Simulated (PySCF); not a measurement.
PySCF input for neopentane (C5H12), SMILES C(C)(C)(C)C, M06-2X/def2-TZVP. The structure is a stationary point at r2SCAN-D4/def2-SVP.

```python
import numpy as np
from pyscf import gto, scf, dft, lo
from pyscf.data import radii
from pyscf.prop.polarizability import rks as pol

mol = gto.M(
    atom='''
    C     0.88588444    0.88588444    0.88588445
    C     0.00000000    0.00000000   -0.00000000
    C    -0.88588445    0.88588445   -0.88588444
    C    -0.88588444   -0.88588444    0.88588444
    C     0.88588445   -0.88588445   -0.88588445
    H     0.27511974    1.53518183    1.53518181
    H     1.53518182    0.27511975    1.53518182
    H     1.53518182    1.53518182    0.27511974
    H    -1.53518182    0.27511974   -1.53518182
    H    -1.53518182    1.53518182   -0.27511975
    H    -0.27511975    1.53518181   -1.53518183
    H    -1.53518182   -0.27511974    1.53518182
    H    -0.27511974   -1.53518181    1.53518183
    H    -1.53518182   -1.53518182    0.27511975
    H     1.53518182   -1.53518182   -0.27511974
    H     1.53518182   -0.27511975   -1.53518182
    H     0.27511974   -1.53518183   -1.53518181
    ''',
    basis='def2-TZVP',
    charge=0,
    spin=0,
    symmetry=True,
    max_memory=1600,
    verbose=4,
)
mf = dft.RKS(mol, xc='m06-2x').density_fit(auxbasis='def2-universal-jkfit')
mf.grids.level = 4
mf.conv_tol = 1e-10
mf.max_cycle = 100
mf.kernel()
mf.analyze()

# [left out here: the lines that compute and print the populations, bond orders and multipoles]
```

Log of the run:

```
PySCF version 2.14.0

[INPUT] verbose = 4
[INPUT] num. atoms = 17
[INPUT] num. electrons = 42
[INPUT] charge = 0
[INPUT] spin (= nelec alpha-beta = 2S) = 0
[INPUT] symmetry True subgroup None
[INPUT] Mole.unit = angstrom
[INPUT] Symbol           X                Y                Z      unit          X                Y                Z       unit  Magmom
[INPUT]  1 C      0.885884440000   0.885884440000   0.885884450000 AA    1.674078969614   1.674078969614   1.674078988511 Bohr   0.0
[INPUT]  2 C      0.000000000000   0.000000000000   0.000000000000 AA    0.000000000000   0.000000000000   0.000000000000 Bohr   0.0
[INPUT]  3 C     -0.885884450000   0.885884450000  -0.885884440000 AA   -1.674078988511   1.674078988511  -1.674078969614 Bohr   0.0
[INPUT]  4 C     -0.885884440000  -0.885884440000   0.885884440000 AA   -1.674078969614  -1.674078969614   1.674078969614 Bohr   0.0
[INPUT]  5 C      0.885884450000  -0.885884450000  -0.885884450000 AA    1.674078988511  -1.674078988511  -1.674078988511 Bohr   0.0
[INPUT]  6 H      0.275119740000   1.535181830000   1.535181810000 AA    0.519900960062   2.901073210109   2.901073172314 Bohr   0.0
[INPUT]  7 H      1.535181820000   0.275119750000   1.535181820000 AA    2.901073191211   0.519900978959   2.901073191211 Bohr   0.0
[INPUT]  8 H      1.535181820000   1.535181820000   0.275119740000 AA    2.901073191211   2.901073191211   0.519900960062 Bohr   0.0
[INPUT]  9 H     -1.535181820000   0.275119740000  -1.535181820000 AA   -2.901073191211   0.519900960062  -2.901073191211 Bohr   0.0
[INPUT] 10 H     -1.535181820000   1.535181820000  -0.275119750000 AA   -2.901073191211   2.901073191211  -0.519900978959 Bohr   0.0
[INPUT] 11 H     -0.275119750000   1.535181810000  -1.535181830000 AA   -0.519900978959   2.901073172314  -2.901073210109 Bohr   0.0
[INPUT] 12 H     -1.535181820000  -0.275119740000   1.535181820000 AA   -2.901073191211  -0.519900960062   2.901073191211 Bohr   0.0
[...]
MO #225 (B1 #56), energy= 22.4976679628379 occ= 0
MO #226 (B2 #56), energy= 22.4976679628379 occ= 0
MO #227 (A #59), energy= 22.7390049919622 occ= 0
 ** Mulliken pop on meta-lowdin orthogonal AOs  **
 ** Mulliken pop  **
pop of  0 C 1s            1.99995
pop of  0 C 2s            1.03588
pop of  0 C 3s            0.00164
pop of  0 C 4s            0.00071
pop of  0 C 5s            0.00002
pop of  0 C 2px           1.09144
pop of  0 C 2py           1.09144
pop of  0 C 2pz           1.09144
pop of  0 C 3px           0.00181
pop of  0 C 3py           0.00181
pop of  0 C 3pz           0.00181
pop of  0 C 4px           0.00024
pop of  0 C 4py           0.00024
pop of  0 C 4pz           0.00024
pop of  0 C 3dxy          0.00126
pop of  0 C 3dyz          0.00126
pop of  0 C 3dz^2         0.00007
pop of  0 C 3dxz          0.00126
pop of  0 C 3dx2-y2       0.00007
pop of  0 C 4dxy          0.00027
pop of  0 C 4dyz          0.00027
pop of  0 C 4dz^2         0.00007
pop of  0 C 4dxz          0.00027
pop of  0 C 4dx2-y2       0.00007
pop of  0 C 4f-3          0.00003
pop of  0 C 4f-2          0.00145
pop of  0 C 4f-1          0.00003
pop of  0 C 4f+0          0.00005
pop of  0 C 4f+1          0.00003
pop of  0 C 4f+2          0.00001
pop of  0 C 4f+3          0.00003
pop of  1 C 1s            1.99995
pop of  1 C 2s            0.95395
pop of  1 C 3s            0.00150
pop of  1 C 4s            0.00003
pop of  1 C 5s            0.00003
pop of  1 C 2px           0.98232
pop of  1 C 2py           0.98232
pop of  1 C 2pz           0.98232
pop of  1 C 3px           0.00126
pop of  1 C 3py           0.00126
pop of  1 C 3pz           0.00126
pop of  1 C 4px           0.00003
pop of  1 C 4py           0.00003
pop of  1 C 4pz           0.00003
pop of  1 C 3dxy          0.00097
pop of  1 C 3dyz          0.00097
pop of  1 C 3dz^2         0.00008
pop of  1 C 3dxz          0.00097
pop of  1 C 3dx2-y2       0.00008
pop of  1 C 4dxy          0.00023
pop of  1 C 4dyz          0.00023
pop of  1 C 4dz^2         0.00026
pop of  1 C 4dxz          0.00023
pop of  1 C 4dx2-y2       0.00026
pop of  1 C 4f-3          0.00005
pop of  1 C 4f-2          0.00086
pop of  1 C 4f-1          0.00003
pop of  1 C 4f+0          0.00008
pop of  1 C 4f+1          0.00003
pop of  1 C 4f+2          0.00000
pop of  1 C 4f+3          0.00005
pop of  2 C 1s            1.99995
pop of  2 C 2s            1.03588
pop of  2 C 3s            0.00164
pop of  2 C 4s            0.00071
pop of  2 C 5s            0.00002
pop of  2 C 2px           1.09144
pop of  2 C 2py           1.09144
pop of  2 C 2pz           1.09144
pop of  2 C 3px           0.00181
pop of  2 C 3py           0.00181
pop of  2 C 3pz           0.00181
pop of  2 C 4px           0.00024
pop of  2 C 4py           0.00024
pop of  2 C 4pz           0.00024
pop of  2 C 3dxy          0.00126
pop of  2 C 3dyz          0.00126
pop of  2 C 3dz^2         0.00007
pop of  2 C 3dxz          0.00126
pop of  2 C 3dx2-y2       0.00007
pop of  2 C 4dxy          0.00027
pop of  2 C 4dyz          0.00027
pop of  2 C 4dz^2         0.00007
pop of  2 C 4dxz          0.00027
pop of  2 C 4dx2-y2       0.00007
pop of  2 C 4f-3          0.00003
pop of  2 C 4f-2          0.00145
pop of  2 C 4f-1          0.00003
pop of  2 C 4f+0          0.00005
pop of  2 C 4f+1          0.00003
pop of  2 C 4f+2          0.00001
pop of  2 C 4f+3          0.00003
pop of  3 C 1s            1.99995
pop of  3 C 2s            1.03588
pop of  3 C 3s            0.00164
pop of  3 C 4s            0.00071
pop of  3 C 5s            0.00002
pop of  3 C 2px           1.09144
pop of  3 C 2py           1.09144
pop of  3 C 2pz           1.09144
pop of  3 C 3px           0.00181
pop of  3 C 3py           0.00181
pop of  3 C 3pz           0.00181
pop of  3 C 4px           0.00024
pop of  3 C 4py           0.00024
pop of  3 C 4pz           0.00024
pop of  3 C 3dxy          0.00126
pop of  3 C 3dyz          0.00126
pop of  3 C 3dz^2         0.00007
pop of  3 C 3dxz          0.00126
pop of  3 C 3dx2-y2       0.00007
pop of  3 C 4dxy          0.00027
pop of  3 C 4dyz          0.00027
pop of  3 C 4dz^2         0.00007
pop of  3 C 4dxz          0.00027
pop of  3 C 4dx2-y2       0.00007
pop of  3 C 4f-3          0.00003
pop of  3 C 4f-2          0.00145
pop of  3 C 4f-1          0.00003
pop of  3 C 4f+0          0.00005
pop of  3 C 4f+1          0.00003
pop of  3 C 4f+2          0.00001
pop of  3 C 4f+3          0.00003
pop of  4 C 1s            1.99995
pop of  4 C 2s            1.03588
pop of  4 C 3s            0.00164
pop of  4 C 4s            0.00071
pop of  4 C 5s            0.00002
pop of  4 C 2px           1.09144
pop of  4 C 2py           1.09144
pop of  4 C 2pz           1.09144
pop of  4 C 3px           0.00181
pop of  4 C 3py           0.00181
pop of  4 C 3pz           0.00181
pop of  4 C 4px           0.00024
pop of  4 C 4py           0.00024
pop of  4 C 4pz           0.00024
pop of  4 C 3dxy          0.00126
pop of  4 C 3dyz          0.00126
pop of  4 C 3dz^2         0.00007
pop of  4 C 3dxz          0.00126
pop of  4 C 3dx2-y2       0.00007
pop of  4 C 4dxy          0.00027
pop of  4 C 4dyz          0.00027
pop of  4 C 4dz^2         0.00007
pop of  4 C 4dxz          0.00027
pop of  4 C 4dx2-y2       0.00007
pop of  4 C 4f-3          0.00003
pop of  4 C 4f-2          0.00145
pop of  4 C 4f-1          0.00003
pop of  4 C 4f+0          0.00005
pop of  4 C 4f+1          0.00003
pop of  4 C 4f+2          0.00001
pop of  4 C 4f+3          0.00003
pop of  5 H 1s            0.89285
pop of  5 H 2s            0.00316
pop of  5 H 3s            0.00221
pop of  5 H 2px           0.00019
pop of  5 H 2py           0.00028
pop of  5 H 2pz           0.00028
pop of  6 H 1s            0.89285
pop of  6 H 2s            0.00316
pop of  6 H 3s            0.00221
pop of  6 H 2px           0.00028
pop of  6 H 2py           0.00019
pop of  6 H 2pz           0.00028
pop of  7 H 1s            0.89285
pop of  7 H 2s            0.00316
pop of  7 H 3s            0.00221
pop of  7 H 2px           0.00028
pop of  7 H 2py           0.00028
pop of  7 H 2pz           0.00019
pop of  8 H 1s            0.89285
pop of  8 H 2s            0.00316
pop of  8 H 3s            0.00221
pop of  8 H 2px           0.00028
pop of  8 H 2py           0.00019
pop of  8 H 2pz           0.00028
pop of  9 H 1s            0.89285
pop of  9 H 2s            0.00316
pop of  9 H 3s            0.00221
pop of  9 H 2px           0.00028
pop of  9 H 2py           0.00028
pop of  9 H 2pz           0.00019
pop of  10 H 1s           0.89285
pop of  10 H 2s           0.00316
pop of  10 H 3s           0.00221
pop of  10 H 2px          0.00019
pop of  10 H 2py          0.00028
pop of  10 H 2pz          0.00028
pop of  11 H 1s           0.89285
pop of  11 H 2s           0.00316
pop of  11 H 3s           0.00221
pop of  11 H 2px          0.00028
pop of  11 H 2py          0.00019
pop of  11 H 2pz          0.00028
pop of  12 H 1s           0.89285
pop of  12 H 2s           0.00316
pop of  12 H 3s           0.00221
pop of  12 H 2px          0.00019
pop of  12 H 2py          0.00028
pop of  12 H 2pz          0.00028
pop of  13 H 1s           0.89285
pop of  13 H 2s           0.00316
pop of  13 H 3s           0.00221
pop of  13 H 2px          0.00028
pop of  13 H 2py          0.00028
pop of  13 H 2pz          0.00019
pop of  14 H 1s           0.89285
pop of  14 H 2s           0.00316
pop of  14 H 3s           0.00221
pop of  14 H 2px          0.00028
pop of  14 H 2py          0.00028
pop of  14 H 2pz          0.00019
pop of  15 H 1s           0.89285
pop of  15 H 2s           0.00316
pop of  15 H 3s           0.00221
pop of  15 H 2px          0.00028
pop of  15 H 2py          0.00019
pop of  15 H 2pz          0.00028
pop of  16 H 1s           0.89285
pop of  16 H 2s           0.00316
pop of  16 H 3s           0.00221
pop of  16 H 2px          0.00019
pop of  16 H 2py          0.00028
pop of  16 H 2pz          0.00028
 [note: PySCF takes these on meta-Lowdin orbitals]
 ** Mulliken atomic charges  **
charge of    0C =     -0.32517
charge of    1C =      0.08830
charge of    2C =     -0.32517
charge of    3C =     -0.32517
charge of    4C =     -0.32517
charge of    5H =      0.10103
charge of    6H =      0.10103
charge of    7H =      0.10103
charge of    8H =      0.10103
charge of    9H =      0.10103
charge of   10H =      0.10103
charge of   11H =      0.10103
charge of   12H =      0.10103
charge of   13H =      0.10103
charge of   14H =      0.10103
charge of   15H =      0.10103
charge of   16H =      0.10103
Dipole moment(X, Y, Z, Debye): -0.00000, -0.00000,  0.00000
Mulliken charges [-0.4213 -0.0486 -0.4213 -0.4213 -0.4213  0.1445  0.1445  0.1445  0.1445
  0.1445  0.1445  0.1445  0.1445  0.1445  0.1445  0.1445  0.1445] spin [0. 0. 0. 0. 0. 0. 0. 0. 0. 0. 0. 0. 0. 0. 0. 0. 0.]
lowdin charges [-0.2743 -0.4033 -0.2743 -0.2743 -0.2743  0.1251  0.1251  0.1251  0.1251
  0.1251  0.1251  0.1251  0.1251  0.1251  0.1251  0.1251  0.1251] spin [0. 0. 0. 0. 0. 0. 0. 0. 0. 0. 0. 0. 0. 0. 0. 0. 0.]
meta_lowdin charges [-0.3252  0.0883 -0.3252 -0.3252 -0.3252  0.101   0.101   0.101   0.101
  0.101   0.101   0.101   0.101   0.101   0.101   0.101   0.101 ] spin [0. 0. 0. 0. 0. 0. 0. 0. 0. 0. 0. 0. 0. 0. 0. 0. 0.]
IAO charges [-0.4033  0.0647 -0.4033 -0.4033 -0.4033  0.129   0.129   0.129   0.129
  0.129   0.129   0.129   0.129   0.129   0.129   0.129   0.129 ] spin [0. 0. 0. 0. 0. 0. 0. 0. 0. 0. 0. 0. 0. 0. 0. 0. 0.]
bond order C1-C2: Mayer 0.986, Wiberg (Lowdin) 1.167
bond order C1-C3: Mayer -0.041, Wiberg (Lowdin) 0.146
bond order C2-C3: Mayer 0.986, Wiberg (Lowdin) 1.167
bond order C1-C4: Mayer -0.041, Wiberg (Lowdin) 0.146
bond order C2-C4: Mayer 0.986, Wiberg (Lowdin) 1.167
bond order C3-C4: Mayer -0.041, Wiberg (Lowdin) 0.146
bond order C1-C5: Mayer -0.041, Wiberg (Lowdin) 0.146
bond order C2-C5: Mayer 0.986, Wiberg (Lowdin) 1.167
bond order C3-C5: Mayer -0.041, Wiberg (Lowdin) 0.146
bond order C4-C5: Mayer -0.041, Wiberg (Lowdin) 0.146
bond order C1-H6: Mayer 0.966, Wiberg (Lowdin) 0.896
bond order C1-H7: Mayer 0.966, Wiberg (Lowdin) 0.896
bond order C1-H8: Mayer 0.966, Wiberg (Lowdin) 0.896
bond order C3-H9: Mayer 0.966, Wiberg (Lowdin) 0.896
bond order C3-H10: Mayer 0.966, Wiberg (Lowdin) 0.896
bond order C3-H11: Mayer 0.966, Wiberg (Lowdin) 0.896
bond order C4-H12: Mayer 0.966, Wiberg (Lowdin) 0.896
bond order C4-H13: Mayer 0.966, Wiberg (Lowdin) 0.896
bond order C4-H14: Mayer 0.966, Wiberg (Lowdin) 0.896
bond order C5-H15: Mayer 0.966, Wiberg (Lowdin) 0.896
bond order C5-H16: Mayer 0.966, Wiberg (Lowdin) 0.896
bond order C5-H17: Mayer 0.966, Wiberg (Lowdin) 0.896
dipole / D [-0. -0.  0.] traceless quadrupole (Buckingham) / D A [[ 0.  0.  0.]
 [ 0. -0. -0.]
 [ 0. -0. -0.]]
ESP charges [-0.6637  0.9339 -0.6637 -0.6637 -0.6637  0.1434  0.1434  0.1434  0.1434
  0.1434  0.1434  0.1434  0.1434  0.1434  0.1434  0.1434  0.1434]
Isotropic polarizability 63.1138153568
Polarizability anisotropy 8.30321187015e-10
```

Self-consistency was reached.

Cost: about 8 core-minutes (a rough figure).
